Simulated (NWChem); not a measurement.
|  | SMILES | formula | geometry optimised at |
|---|---|---|---|
| A | [I][Al]([I])[I] | AlI3 | PBE0/def2-SVP |
| B | FC[SiH3] | CH5FSi | PBE-D3(BJ)/def2-SVP |
| C | [NH2][Mo](=[O])([OH])=[O] | MoNH3O3 | PBE0/def2-SVP |
| D | I[SiH3] | SiH3I | PBE0/def2-SVP |

### Question
Rank by dipole moment, lowest first, as NWChem gives it at B97-D/def2-SVP; def2 core potentials past Kr. Flexible species stand in one conformer each, which need not be the lowest.

### Answer
A (0.00 D), D (1.19 D), B (1.48 D), C (2.64 D)
